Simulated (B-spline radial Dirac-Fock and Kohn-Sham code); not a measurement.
# Atomic SCF run for Db⁵⁺

ΔSCF core binding energies without Breit or QED terms, calculated with a radial B-spline solver. Keys: rel is the Hamiltonian (dirac, or spin-free x2c and nr, where L3 and M5 stand for the whole 2p and 3d shells), method is hf or an exchange,correlation pair (spin-unpolarised, also for the hole states), nuc the nuclear model, radius_factor scales its radius, rmax is the box in bohr, h the logarithmic mesh step, order the B-spline order, points the quadrature points per cell, c_factor scales the speed of light, and damp, ndamp, maxit and tol steer the iteration. The run stops when the commutator error falls below 10·tol·max(1, Z/10), or the numerical noise floor, and the energy has settled to about 1e-8 Ha; the virial ratio is −V/T.

Input (task.json):

```json
{"items": [{"Z": 105, "q": 5, "cfg": [[1, 0, 2], [2, 0, 2], [2, 1, 6], [3, 0, 2], [3, 1, 6], [3, 2, 10], [4, 0, 2], [4, 1, 6], [4, 2, 10], [4, 3, 14], [5, 0, 2], [5, 1, 6], [5, 2, 10], [5, 3, 14], [6, 0, 2], [6, 1, 6]], "A": 268, "rrms": 5.9599, "do": "settings", "holes": ["K", "L3", "M5"],
  "settings": [{"rel": "dirac", "method": "hf", "nuc": "fermi", "radius_factor": 100000.0, "rmax": 45.0, "h": 0.3, "order": 8, "points": 10, "c_factor": 1.0, "maxit": 55, "damp": 0.5, "ndamp": 3, "tol": 1e-08}]}]}
```

Command: `python xray2_run.py task.json out`

Ground-state iterations:

```
iter   energy (Ha)        error
   1     -317.01497575  3.74e-01
   2     -128.03780549  2.49e+00
   3     -436.81854018  2.38e-01
   4     -447.69402740  1.46e-01
   5     -445.68667814  1.90e-01
   6     -450.77865280  5.55e-02
   7     -450.61605798  6.32e-02
   8     -451.29159227  1.03e-02
   9     -451.31233906  1.30e-03
  10     -451.31265028  3.96e-04
  11     -451.31268140  7.68e-05
  12     -451.31268260  2.88e-05
  13     -451.31268284  7.07e-06
  14     -451.31268287  8.44e-07
```

The ground state converged in 14 iterations, with total energy -451.31268 Ha, virial ratio 33.26174 and highest orbital energy -6.71 eV. ΔSCF binding energies: K (1s) 25.62 eV, L3 (2p3/2) 25.02 eV, M5 (3d5/2) 23.81 eV.

Task: One setting is unsound. Which, and why?

Result: radius_factor inflates the nucleus far beyond its size, which weakens the binding of the inner electrons. With the default settings (Dirac Hartree-Fock): The ground state converged in 10 iterations, with total energy -39693.80639 Ha, virial ratio 1.74836 and highest orbital energy -85.58 eV. ΔSCF binding energies: K (1s) 161973.4 eV, L3 (2p3/2) 23545.0 eV, M5 (3d5/2) 5226.0 eV.
